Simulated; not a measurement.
Results of a calculation; reference values are marked as such.
The thorium ion Th36+, configuration [Kr] 4d10 4f7 7p1 (not the ground configuration).

Level of theory: scalar-relativistic Kohn-Sham, PBE, spin-polarised, spherical densities, finite nucleus; open shells are filled with parallel spins first (spin-orbit coupling, left out, can overturn this in heavy ions); Fermi nuclear charge, rms radius 5.7848 fm (a radial shooting solver on a logarithmic mesh with Libxc functionals).

Energy parts (eV):
| part | energy |
|---|---|
| total | -699303.75 |
| kinetic | 817222.79 |
| electron-nucleus | -1690569.04 |
| Hartree | 184914.43 |
| exchange-correlation | -10871.94 |

Orbitals (lengths in bohr, moments of r in powers of bohr; <r^-3> diverges for s and p1/2):
| orbital | occ. | eigenvalue (eV) | <r^2> | <1/r> | <r^-3> |
|---|---|---|---|---|---|
| 1s up | 1 | -111267.0 | 0.0002786 | 117.9 | - |
| 1s down | 1 | -111266.9 | 0.0002786 | 117.9 | - |
| 2s up | 1 | -21733.54 | 0.004173 | 27.79 | - |
| 2s down | 1 | -21733.10 | 0.004172 | 27.79 | - |
| 2p up | 3 | -18421.04 | 0.003688 | 23.49 | 43300 |
| 2p down | 3 | -18420.61 | 0.003687 | 23.49 | 43300 |
| 3s up | 1 | -6443.640 | 0.02658 | 10.29 | - |
| 3s down | 1 | -6433.375 | 0.02653 | 10.31 | - |
| 3p up | 3 | -5516.415 | 0.02820 | 9.077 | 10480 |
| 3p down | 3 | -5505.621 | 0.02813 | 9.091 | 10520 |
| 3d up | 5 | -4686.268 | 0.02339 | 8.441 | 1188 |
| 3d down | 5 | -4677.952 | 0.02331 | 8.454 | 1192 |
| 4s up | 1 | -2525.314 | 0.1159 | 4.658 | - |
| 4s down | 1 | -2510.634 | 0.1162 | 4.646 | - |
| 4p up | 3 | -2206.839 | 0.1309 | 4.173 | 3030 |
| 4p down | 3 | -2193.170 | 0.1313 | 4.160 | 3008 |
| 4d up | 5 | -1884.936 | 0.1362 | 3.838 | 325.7 |
| 4d down | 5 | -1871.313 | 0.1369 | 3.824 | 322.8 |
| 4f up | 7 | -1558.862 | 0.1218 | 3.562 | 77.40 |
| 4f down | 0 | -1542.966 | 0.1228 | 3.552 | 76.97 |
| 7p up | 1 | -511.8854 | 2.323 | 0.9949 | 314.1 |

The highest occupied level is 7p up at -511.89 eV. The configuration is held as typed, so some empty levels lie below it. The electron density at the nucleus is 5.72e+06 e/bohr^3 (large components only). The density falls to 0.001 e/bohr^3 at r = 2.35 bohr. Spin moment in Bohr magnetons: 8.

Cost: the calculation behind this needed 0.2 s (wall time) on one thread (processor not recorded).
